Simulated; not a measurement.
Consider the ligand exchange at the Si–O bond: `[SiH3][O][Al]([SH])[Cl]` + `CCN` → `CCN[SiH3]` + `[OH][Al]([SH])[Cl]`.

Gas-phase electronic energies from the program, PBE0-D4/def2-TZVP geometries. CCSD(T)/CBS adds triple-zeta CCSD(T) − MP2 to the extrapolated MP2 energy (def2 sets, frozen cores). Functionals use def2-TZVPP. One conformer a species, not always the lowest.

**Question.** Is it downhill or uphill in electronic energy at CCSD(T)/CBS, and by how much? (Best estimate.)

**Answer.** The calculation gave: Uphill: ΔE = +0.64 eV.

**Question.** What do these levels give: r2SCANh-D4, ωB97M-V, r2SCAN, RPA@PBE/def2-TZVPP, HF/def2-QZVPP, CCSD/CBS(def2)? (An estimate is asked.)

**Answer.** The program gave: r2SCANh-D4 0.64, ωB97M-V 0.62, r2SCAN 0.63, RPA@PBE/def2-TZVPP 0.67, HF/def2-QZVPP 0.82, CCSD/CBS(def2) 0.67 eV.

Largest T1 diagnostic among the species: 0.011.

In def2-TZVPP, CCSD(T) changes the Hartree–Fock value by −0.16 eV (the triples alone add −0.02 eV) and MP2 changes it by −0.18 eV. From PBE to PBE0 (25 % exact exchange), in def2-TZVPP and without D4, ΔE moves by +0.04 eV. Leaving LDA and LC-ωPBE aside and taking each functional with its dispersion term where it has one, the values, not all of them listed here, spread over 0.19 eV, from revPBE-D4 to BHLYP-D4. LDA lies −0.06 eV from PBE without D4.

Wall-clock times of runs on species here (6 to 13 atoms): revPBE-D4/def2-TZVPP single point (4 runs), 0.85 to 9.1 s each; PBE0-D4/def2-TZVP vibrational analysis (4 runs), 47 s to 5 min each. They ran on 2 to 4 threads of AMD EPYC or AMD EPYC 9R45 (where recorded). Some hosts were shared, and the program was a development build.
